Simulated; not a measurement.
Task: All-electron calculation, scalar-relativistic Kohn-Sham, PBE, spin-polarised, spherical densities, finite nucleus; open shells are filled with parallel spins first (spin-orbit coupling, left out, can overturn this in heavy ions); Fermi nuclear charge, rms radius of each element as measured or else 0.836 A^(1/3) + 0.57 fm. Program: a radial shooting solver on a logarithmic mesh with Libxc functionals. Response by self-consistent Sternheimer equations with the Hartree and adiabatic LDA kernel, the relativistic mass of each level held fixed and spin-orbit coupling left out. For heavy and open-shell atoms this level of theory can miss by tens of per cent. Rank U, Tb, Bh+, Ho, Cr, Cf2+, Li, As3+ (NIST ground configurations) by static dipole polarisability, largest first.

Result: Tb 161.0, U 152.7, Ho 148.9, Li 137.7, Cr 70.15, Bh+ 31.72, Cf2+ 11.43, As3+ 6.623 bohr^3.

Time and hardware: 8 timed runs behind this needed 0.24 to 3.4 s of wall time each (median 2.6 s), on one thread (processor not recorded).
